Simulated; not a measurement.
Reactions of CH6O2Si, SMILES `C[SiH](O)O`.

Calculated with an electronic-structure code (gas phase, PBE0-D4/def2-TZVP geometries, no zero-point term in ΔE). CCSD(T)/CBS adds triple-zeta CCSD(T) − MP2 to the extrapolated MP2 energy (def2 sets, frozen cores). This one scheme is used for every species, atoms too. DFT in def2-TZVPP. B3LYP here is the variant with VWN-RPA as its local correlation; programs differ in this. Open shells (•) are unrestricted, without spin–orbit coupling. For Ge outer-core shells are correlated without core-valence functions, so the limit isn't a true one: a few kJ/mol of doubt a bond, and 10 to 20 or more in all where bonds break to atoms. Scalar relativity is left out up to krypton. Each species was taken in one conformer, which may not be the lowest.

| reaction | r2SCAN-D4 (kJ/mol) | B3LYP-D4 (kJ/mol) | B2PLYP (kJ/mol) | CCSD(T)/CBS(def2) (kJ/mol) |
| --- | --- | --- | --- | --- |
| `C[SiH](O)O` → CH₃OH + `O[SiH]` | 422 | 392 | 397 | 406 |
| `C[SiH](O)O` → `[CH2][SiH](O)O`• + H• | 439 | 452 | 451 | 460 |
| `C[SiH](O)O` + `N[SiH](O)F` → `C[Si@H](O)N[Si@@H](O)F` + H₂O | 34 | 32 | 40 | 30 |
| `C[SiH](O)O` + H₂S → `C[SiH](O)S` + H₂O | 41 | 43 | 47 | 40 |
| `C[SiH](O)O` → `[CH3]`• + `O[SiH]O`• | 385 | 395 | 399 | 419 |
| `C[SiH](O)O` + `[OH][GeH2][OH]` → `C[SiH](O)[O][GeH2][OH]` + H₂O | -23 | -26 | -19 | -27 |
| `C[SiH](O)O` + `O[SiH](O)F` → `C[Si@H](O)O[Si@@H](O)F` + H₂O | -22 | -26 | -18 | -27 |
| `C[SiH](O)O` → H₂O + `C[Si]O` | 315 | 292 | 296 | 297 |
| `C[SiH](O)O` → `[OH]`• + `C[SiH]O`• | 548 | 550 | 560 | 579 |
| `C[SiH](O)O` + `N[SiH](F)F` → `O[SiH](O)N[SiH](F)F` + CH₄ | -81 | -81 | -77 | -79 |

Largest T1 diagnostic: 0.016, for `O[SiH]`.

Wall times of runs on species here (2 to 15 atoms): PBE0-D4/def2-TZVPP single point (21 runs), 0.2 to 10 s each on 2 to 4 threads, plus one NVIDIA H100 GPU for 4 of the runs; PBE0-D4/def2-TZVP vibrational analysis (16 runs), 0.8 s to 2.6 min each on 2 to 4 threads. They ran on AMD EPYC 7R13 or Arm Neoverse V2 (where recorded). Some hosts and some GPUs were shared with other jobs. The program was a development build.
